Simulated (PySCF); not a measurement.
Ligands exchanged one at a time, Ge F-OCH3. All species are isolated molecules in the gas phase. One relaxed conformer stands for each flexible species; it need not be the lowest. Strings in code marks are SMILES.

The T1 excitation (TDA) from two functionals at the same geometries (B3LYP-D3(BJ)/def2-SVP), both in PySCF: PBE-D3(BJ)/def2-TZVP and B3LYP-D3(BJ)/def2-TZVP. B3LYP has the VWN-RPA correlation part, as in Gaussian. Excitations are Tamm–Dancoff values on a coarser integration grid. The basis has no diffuse functions, so Rydberg states are missing or too high.

```tsv
species	PBE-D3(BJ)/def2-TZVP (eV)
1 of 4 F replaced by OCH3	5.11
2 of 4 F replaced by OCH3	5.20
3 of 4 F replaced by OCH3 (`C[O][Ge]([F])([O]C)[O]C`)	5.33
4 of 4 F replaced by OCH3	5.37
```

### Question
What does B3LYP-D3(BJ)/def2-TZVP give for each?

### Answer

- 1 of 4 F replaced by OCH3: 5.79
- 2 of 4 F replaced by OCH3: 5.92
- 3 of 4 F replaced by OCH3 (`C[O][Ge]([F])([O]C)[O]C`): 6.08
- 4 of 4 F replaced by OCH3: 6.14
Over these rows, drawn at random from the members with no instability flagged (it was tested for open shells, ions and some series alone), PBE minus B3LYP-D3(BJ): mean -0.73 eV, from -0.77 eV to -0.68 eV.
